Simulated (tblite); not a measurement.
Parent: `[O:1]=[C:2]1[O:3][CH2:4][CH:5]=[C:6]1[SiH2:7][F:8]` with C5–C6–Si7–F8 0°, C4H5FO2Si.

Computed geometry: GFN2-xTB, gas phase. One conformer each, not checked by frequencies here.

```
coordinate of the parent    value
                   O1=C2  1.200 Å
                   C2–O3  1.355 Å
                   O3–C4  1.412 Å
                   C4–C5  1.493 Å
                   C5=C6  1.334 Å
                  C6–Si7  1.874 Å
                  Si7–F8  1.615 Å
                   C2–C6  1.480 Å
                O1–C2–O3   123.5°
                O1–C2–C6   127.7°
                O3–C2–C6   108.8°
                C2–O3–C4   109.9°
                O3–C4–C5   104.9°
                C4–C5–C6   109.6°
               C5–C6–Si7   132.4°
                C2–C6–C5   106.9°
               C2–C6–Si7   120.7°
               C6–Si7–F8   104.3°
```

Task: How does the shared frame change in `[CH3:1][O:2][C:3]1=[C:4]([SiH2:5][F:6])[C:7](=[O:8])[O:9][CH2:10]1` with C1–O2–C3–C4 0°, C3–C4–Si5–F6 0°, C5H7FO3Si? Atoms pair as O1 = O8, C2 = C7, O3 = O9, C4 = C10, C5 = C3, C6 = C4, Si7 = Si5, F8 = F6 (parent first).

Result: 
| parent | relative | value in the relative | change |
| --- | --- | --- | --- |
| O1=C2 | O8=C7 | 1.202 Å | +0.002 |
| C2–O3 | C7–O9 | 1.360 Å | +0.005 |
| O3–C4 | O9–C10 | 1.403 Å | -0.009 |
| C4–C5 | C10–C3 | 1.512 Å | +0.019 |
| C5=C6 | C3=C4 | 1.349 Å | +0.015 |
| C6–Si7 | C4–Si5 | 1.874 Å | 0.000 |
| Si7–F8 | Si5–F6 | 1.622 Å | +0.007 |
| C2–C6 | C7–C4 | 1.465 Å | -0.015 |
| O1–C2–O3 | O8–C7–O9 | 123.1° | -0.4 |
| O1–C2–C6 | O8–C7–C4 | 126.7° | -1.0 |
| O3–C2–C6 | O9–C7–C4 | 110.3° | +1.5 |
| C2–O3–C4 | C7–O9–C10 | 109.4° | -0.5 |
| O3–C4–C5 | O9–C10–C3 | 105.0° | +0.1 |
| C4–C5–C6 | C10–C3–C4 | 109.2° | -0.4 |
| C5–C6–Si7 | C3–C4–Si5 | 142.9° | +10.5 |
| C2–C6–C5 | C7–C4–C3 | 106.2° | -0.7 |
| C2–C6–Si7 | C7–C4–Si5 | 110.9° | -9.8 |
| C6–Si7–F8 | C4–Si5–F6 | 110.1° | +5.8 |

Of the parent's bonds, C4–C5 changes most (+0.019 Å). Bonds of the relative outside the shared frame: C1–O2 1.416, O2–C3 1.327 Å. Point group Cs → Cs.

Task: How does the shared frame change in `[O:1]=[C:2]1[O:3][CH2:4][CH:5]=[C:6]1[CH2:7][F:8]` with C5–C6–C7–F8 0°, C5H5FO2? Atoms pair as O1 = O1, C2 = C2, O3 = O3, C4 = C4, C5 = C5, C6 = C6 (parent first).

Result: 
```
  parent  relative  value in the relative  change
   O1=C2     O1=C2                1.197 Å  -0.003
   C2–O3     C2–O3                1.350 Å  -0.005
   O3–C4     O3–C4                1.414 Å  +0.002
   C4–C5     C4–C5                1.492 Å  -0.001
   C5=C6     C5=C6                1.332 Å  -0.002
   C2–C6     C2–C6                1.489 Å  +0.009
O1–C2–O3  O1–C2–O3                 124.0°    +0.5
O1–C2–C6  O1–C2–C6                 128.3°    +0.6
O3–C2–C6  O3–C2–C6                 107.7°    -1.1
C2–O3–C4  C2–O3–C4                 110.5°    +0.6
O3–C4–C5  O3–C4–C5                 105.1°    +0.2
C4–C5–C6  C4–C5–C6                 108.9°    -0.7
C2–C6–C5  C2–C6–C5                 107.8°    +0.9
```

Of the parent's bonds, C2–C6 changes most (+0.009 Å). Bonds of the relative outside the shared frame: C6–C7 1.486, C7–F8 1.370 Å. Point group Cs → Cs.

Task: How does the shared frame change in `[O:1]=[C:2]1[O:3][CH2:4][CH:5]=[C:6]1[SiH:7]([F:8])[F:9]` with C5–C6–Si7–F8 -75°, C4H4F2O2Si? Atoms pair as O1 = O1, C2 = C2, O3 = O3, C4 = C4, C5 = C5, C6 = C6, Si7 = Si7, F8 = F9 (parent first).

Result: 
```tsv
parent	relative	value in the relative	change
O1=C2	O1=C2	1.198 Å	-0.002
C2–O3	C2–O3	1.352 Å	-0.003
O3–C4	O3–C4	1.411 Å	-0.001
C4–C5	C4–C5	1.493 Å	0.000
C5=C6	C5=C6	1.335 Å	+0.001
C6–Si7	C6–Si7	1.870 Å	-0.004
Si7–F8	Si7–F9	1.601 Å	-0.014
C2–C6	C2–C6	1.484 Å	+0.004
O1–C2–O3	O1–C2–O3	123.7°	+0.2
O1–C2–C6	O1–C2–C6	127.7°	0.0
O3–C2–C6	O3–C2–C6	108.6°	-0.2
C2–O3–C4	C2–O3–C4	110.1°	+0.2
O3–C4–C5	O3–C4–C5	104.9°	0.0
C4–C5–C6	C4–C5–C6	109.5°	-0.1
C5–C6–Si7	C5–C6–Si7	131.5°	-0.9
C2–C6–C5	C2–C6–C5	106.9°	0.0
C2–C6–Si7	C2–C6–Si7	121.6°	+0.9
C6–Si7–F8	C6–Si7–F9	106.9°	+2.6
```

Of the parent's bonds, Si7–F8 changes most (-0.014 Å). Bonds of the relative outside the shared frame: Si7–F8 1.598 Å. Point group Cs → C1.

Task: How does the shared frame change in `[CH3:1][CH2:2][Si@H:3]([F:4])[C:5]1=[CH:6][CH2:7][O:8][C:9]1=[O:10]` with C1–C2–Si3–F4 -61°, C2–Si3–C5–C6 119°, C6H9FO2Si? Atoms pair as O1 = O10, C2 = C9, O3 = O8, C4 = C7, C5 = C6, C6 = C5, Si7 = Si3, F8 = F4 (parent first).

Result: 
```csv
parent,relative,value in the relative,change
O1=C2,O10=C9,1.200 Å,0.000
C2–O3,C9–O8,1.355 Å,0.000
O3–C4,O8–C7,1.411 Å,-0.001
C4–C5,C7–C6,1.493 Å,0.000
C5=C6,C6=C5,1.334 Å,0.000
C6–Si7,C5–Si3,1.874 Å,0.000
Si7–F8,Si3–F4,1.624 Å,+0.009
C2–C6,C9–C5,1.479 Å,-0.001
O1–C2–O3,O10–C9–O8,123.3°,-0.2
O1–C2–C6,O10–C9–C5,128.0°,+0.3
O3–C2–C6,O8–C9–C5,108.8°,0.0
C2–O3–C4,C9–O8–C7,109.9°,0.0
O3–C4–C5,O8–C7–C6,104.8°,-0.1
C4–C5–C6,C7–C6–C5,109.6°,0.0
C5–C6–Si7,C6–C5–Si3,131.6°,-0.8
C2–C6–C5,C9–C5–C6,106.9°,0.0
C2–C6–Si7,C9–C5–Si3,121.5°,+0.8
C6–Si7–F8,C5–Si3–F4,103.7°,-0.6
```

Of the parent's bonds, Si7–F8 changes most (+0.009 Å). Bonds of the relative outside the shared frame: C1–C2 1.528, C2–Si3 1.896 Å. Point group Cs → C1.

Task: How does the shared frame change in `[O:1]=[C:2]1[CH:3]=[C:4]([SiH2:5][F:6])[C:7](=[O:8])[O:9]1` with C3–C4–Si5–F6 0°, C4H3FO3Si? Atoms pair as O1 = O8, C2 = C7, O3 = O9, C4 = C2, C5 = C3, C6 = C4, Si7 = Si5, F8 = F6 (parent first).

Result: 
```csv
parent,relative,value in the relative,change
O1=C2,O8=C7,1.192 Å,-0.008
C2–O3,C7–O9,1.368 Å,+0.013
O3–C4,O9–C2,1.378 Å,-0.034
C4–C5,C2–C3,1.487 Å,-0.006
C5=C6,C3=C4,1.336 Å,+0.002
C6–Si7,C4–Si5,1.883 Å,+0.009
Si7–F8,Si5–F6,1.608 Å,-0.007
C2–C6,C7–C4,1.487 Å,+0.007
O1–C2–O3,O8–C7–O9,123.5°,0.0
O1–C2–C6,O8–C7–C4,128.0°,+0.3
O3–C2–C6,O9–C7–C4,108.5°,-0.3
C2–O3–C4,C7–O9–C2,109.3°,-0.6
O3–C4–C5,O9–C2–C3,106.9°,+2.0
C4–C5–C6,C2–C3–C4,108.7°,-0.9
C5–C6–Si7,C3–C4–Si5,133.1°,+0.7
C2–C6–C5,C7–C4–C3,106.6°,-0.3
C2–C6–Si7,C7–C4–Si5,120.3°,-0.4
C6–Si7–F8,C4–Si5–F6,104.0°,-0.3
```

Of the parent's bonds, O3–C4 changes most (-0.034 Å). Bonds of the relative outside the shared frame: O1=C2 1.189 Å. Point group Cs → Cs.

Timing: 6 timed runs behind this (GFN2-xTB geometry optimisation; inputs of 12 to 19 atoms) needed 0.15 to 2.5 s of wall time each (median 0.68 s), on one thread of Arm Neoverse N1 or Arm Neoverse V1. The hosts were shared with other jobs, which can slow a run.
